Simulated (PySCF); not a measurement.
Radial density of Rn²⁺ (radon, charge +2)

UHF, [Xe] 4f14 5d10 6s2 6p4, high-spin 3P determinant. Computed with PySCF 2.14 in x2c-TZVPPall with one added diffuse shell each of s, p, d, f type (12s8p7d4f, 99 functions), with scalar relativity by spin-free X2C-1e.

```
r (bohr)  4πr²ρ (e/bohr)  4πr²(ρα − ρβ)
  0.0118           121.4         0.0083
  0.0199           107.0         0.0239
  0.0335           145.8         0.0332
  0.0564           155.9        -0.0021
  0.0948           134.7         0.0268
   0.160           138.5         0.0187
   0.268           97.90         0.0908
   0.451           72.46         0.0008
   0.759           30.71         0.2183
    1.28           12.28         0.2546
    2.15           3.891         1.2335
    3.61          0.4392         0.1833
    6.08        0.003028         0.0010
```

Densities and radii are taken from the X2C orbitals without a picture-change correction, which distorts them close to the nucleus.

Spin-orbit coupling is strong in this species (close to jj coupling), so the high-spin LS determinant is a model state, not a physical level.

Problem. Where is the radial spin density 4πr²(ρα − ρβ) most negative, and why is it negative at all?

Solution. Around r = 0.0564 bohr, down to -0.0021 e/bohr: exchange with the open shell polarises the paired shells in an unrestricted calculation.
